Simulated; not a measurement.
Program: an electronic-structure code. Geometries: PBE0-D4/def2-TZVP. ΔE: electronic, gas phase. CCSD(T)/CBS is the MP2 limit (def2-TZVPP, def2-QZVPP) plus CCSD(T) − MP2 in def2-TZVPP, frozen cores. One conformer a species, not always the lowest. Close contacts that the SMILES don't draw, and that count in the energies: B···O 1.72 Å in `BOC(B)O`; O···B 1.66 Å in `BC(O)O`.

Consider the ligand exchange at a B–O bond: `BOC(B)O` + `C=C([SiH3])S` → `BSC(=C)[SiH3]` + `BC(O)O`.

| species | CCSD(T)/def2-TZVPP energy (Eh) |
| --- | --- |
| `BOC(B)O` | -241.45994 |
| `C=C([SiH3])S` | -766.43002 |
| `BSC(=C)[SiH3]` | -791.83130 |
| `BC(O)O` | -216.05364 |

Q: Work out ΔE.

A: ΔE = (-791.83130) + (-216.05364) − (-241.45994) − (-766.43002) = 0.00502 Eh = +3.2 kcal/mol. CCSD(T)/CBS gives +3.0 kcal/mol.

Largest T1 diagnostic among the species: 0.014.

From PBE to PBE0 (25 % exact exchange), in def2-TZVPP and without D4, ΔE moves by +1.0 kcal/mol. In def2-TZVPP, CCSD(T) changes the Hartree–Fock value by −6.8 kcal/mol (the triples alone add −1.3 kcal/mol) and MP2 changes it by −7.4 kcal/mol.

Wall times of runs on species here (9 to 12 atoms): PBE0-D4/def2-TZVPP single point (4 runs), 2.2 to 4.2 s each; PBE0-D4/def2-TZVP vibrational analysis (3 runs), 98 s to 2.9 min each. They ran on 2 to 4 threads of Arm Neoverse V1 or Arm Neoverse V2. The hosts were shared, and the program was a development build.
